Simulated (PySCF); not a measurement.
Predicted microwave data (PBE0/pcSseg-1 in PySCF (dipole) on a GFN2-xTB geometry, gas phase) for one isomer of C6H7O3P:

```
Rotational constants : A = 2171, B = 760.6, C = 748.2 MHz
Dipole components    : |μa| = 0.79 D, |μb| = 1.52 D, |μc| = 1.88 D
Inertial defect      : -221.77 u·Å²
κ                    : -0.98
```

Question: Which structure is it? (One computed conformer of each.)
A. `[CH2:1]=[CH:2][P@:3](=[O:4])([OH:5])[c:6]1[cH:7][cH:8][o:9][cH:10]1` with C1–C2–P3–O4 -4°, C2–P3–O5–H 130°, C2–P3–C6–C7 62°
B. `[CH3:1][O:2][C:3](=[O:4])[c:5]1[o:6][cH:7][c:8]([CH3:9])[p:10]1` with C1–O2–C3–O4 1°, O2–C3–C5–O6 180°
C. `[CH3:1][O:2][C:3](=[O:4])[c:5]1[o:6][cH:7][p:8][c:9]1[CH3:10]` with C1–O2–C3–O4 0°, O2–C3–C5–O6 0°

Answer: A. It is C=C[P@](=O)(O)c1ccoc1, a near-prolate asymmetric top, point group C1. The candidates at the same level (rigid rotor, commonest isotopes):

```csv
SMILES,A (MHz),B (MHz),C (MHz),μa (D),μb (D),μc (D),Δ (u·Å²),point group,rotor
C=C[P@](=O)(O)c1ccoc1,2171,760.6,748.2,0.79,1.52,1.88,-221.77,C1,near-prolate asymmetric top
COC(=O)c1ocpc1C,2410,792.1,600.6,0.72,1.21,0.00,-6.25,Cs,asymmetric top
COC(=O)c1occ(C)p1,2968,707.8,575.6,1.92,1.50,0.04,-6.32,–,asymmetric top
```

`COC(=O)c1occ(C)p1` has A 37 % too high; `COC(=O)c1ocpc1C` has C 20 % too low. No structure here is proved a minimum.

Time and hardware: 3 timed runs behind this (PBE0/pcSseg-1 NMR shielding; inputs of 17 atoms) took 38 to 96 s of wall time each, on one thread of AMD EPYC or Arm Neoverse V2 (where recorded). Some hosts were shared with other jobs, which can slow a run.
